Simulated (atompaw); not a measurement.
PBE PAW (atompaw) dataset for Sb, scalar-relativistic all-electron reference.

```json
{"Element": "Sb (Z = 51)", "Generator": "atompaw 4.2.0.5", "Type": "PAW", "Functional": "PBE", "Relativity": "scalar-relativistic", "Frozen core": "[Kr] 4d10", "Valence charge": "5", "Reference configuration": "5s2 5p1 (charge +2)", "Partial waves": "5s (bound): rc 2.00 bohr; 5s channel at -1.75 Ry: rc 2.00 bohr; 5p (bound): rc 2.55 bohr; 5p channel at 2.9 Ry: rc 2.60 bohr; 5d channel at 0.45 Ry: rc 2.60 bohr; 5d channel at 2.55 Ry: rc 2.60 bohr", "Local potential": "bessel scheme, radius 1.85 bohr", "Core correction": "smooth core density matched at 1.75 bohr", "Augmentation charge": "besselshape compensation charge, radius 2.05 bohr; PAW radius 2.60 bohr; waves and projectors: modrrkj vanderbiltortho"}
```

All-electron outer shells of the reference configuration (PBE, scalar-relativistic, ld1.x):

| shell | level (eV) | outermost node (bohr) | outermost maximum (bohr) |
| --- | --- | --- | --- |
| 5s | -29.42 | 0.95 | 1.83 |
| 5p | -20.08 | 1.03 | 2.16 |

Q: Does this generation succeed?

A: No. atompaw 4.2.0.5 stopped with "atompaw: The overlap operator has at least one negative eigenvalue!": the overlap operator built from these waves and projectors is not positive definite.

Time and hardware: the atompaw run behind this lasted 1.1 s of wall time on one thread (processor not recorded).
